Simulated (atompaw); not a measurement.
Logarithmic derivatives: Po, PAW (atompaw)

* Element: Po
* Generator: atompaw 4.2.0.5
* Type: PAW
* Functional: PBE
* Relativity: scalar-relativistic
* Frozen core: [Xe] 4f14 5d10
* Valence charge: 6
* Reference configuration: 6s2 6p3.5 (charge +0.5)
* Partial waves: 6s (bound): rc 2.50 bohr; 6s channel at -0.55 Ry: rc 2.50 bohr; 6p (bound): rc 2.50 bohr; 6p channel at 1.65 Ry: rc 2.50 bohr; 6d channel at 0.05 Ry: rc 2.50 bohr; 6d channel at 1.65 Ry: rc 2.15 bohr
* Local potential: vpsmatchnc scheme with l = 3 at 0 Ry, radius 2.25 bohr
* Core correction: smooth core density matched at 1.85 bohr
* Augmentation charge: sinc compensation charge, radius 2.15 bohr; PAW radius 2.50 bohr; waves and projectors: custom rrkj gramschmidtortho

The phase is arctan(r·u′/u) with u = r·R(r), unwrapped; energies in Ry, scanned from -4 to 5 Ry. A pole is an energy at which the radial function vanishes at the test radius. The pseudo phase is shifted by a multiple of π to meet the all-electron one at the reference energy, and phase errors are pseudo minus all-electron; the curves can meet again beyond the range given. Levels narrower than the energy grid can be missing from the lists of poles.

A narrow feature of the pseudo curve, probably an extra level, lies near 0.52 Ry in the d channel; the grid steps over it, so the window and error are not given (n/a).

Q: For each channel, where are the poles, and over which energies does the pseudopotential scatter like the atom?

A:

| channel | radius (bohr) | reference energy (Ry) | poles, all-electron | poles, pseudo | unbroken range about the reference energy with phases within 0.05 rad | phase error 1 Ry above the reference energy (rad) |
| --- | --- | --- | --- | --- | --- | --- |
| s | 2.51 | -1.53 | -0.36 | -0.36 | below 2.5 | +0.000 |
| p | 2.51 | -0.67 | 1.54 | -2.44, 1.54 | above -2.4 | +0.000 |
| d | 2.51 | 0.05 | -2.64, 4.51 | 4.25 | n/a | n/a |

Note: ghost states, extra bound levels that the all-electron valence spectrum of the same l lacks: s at -368.0 eV, p at -33.2 eV. A true bound ghost makes a file unfit for plane-wave use.

Phases in the d channel:

```
E (Ry)  all-electron  pseudo
 -4.00         1.339  -1.757
 -3.52         1.300  -1.768
 -3.04         1.144  -1.782
 -2.56        -1.645  -1.800
 -2.08        -1.774  -1.822
 -1.60        -1.827  -1.851
 -1.12        -1.879  -1.892
 -0.64        -1.947  -1.952
 -0.16        -2.052  -2.053
  0.32        -2.248  -2.251
  0.80        -2.690  -2.656
  1.28        -3.532  -3.526
  1.76        -4.131  -4.131
  2.24        -4.389  -4.385
  2.72        -4.518  -4.510
  3.20        -4.595  -4.585
  3.68        -4.648  -4.639
  4.16        -4.688  -4.694
  4.64        -4.721  -7.603
```

The phases are scanned on a grid, which can step over a narrow ghost, so a range of agreement may be shorter than given.

Cost: the atompaw run behind this took 19 s of wall time on one thread (processor not recorded).
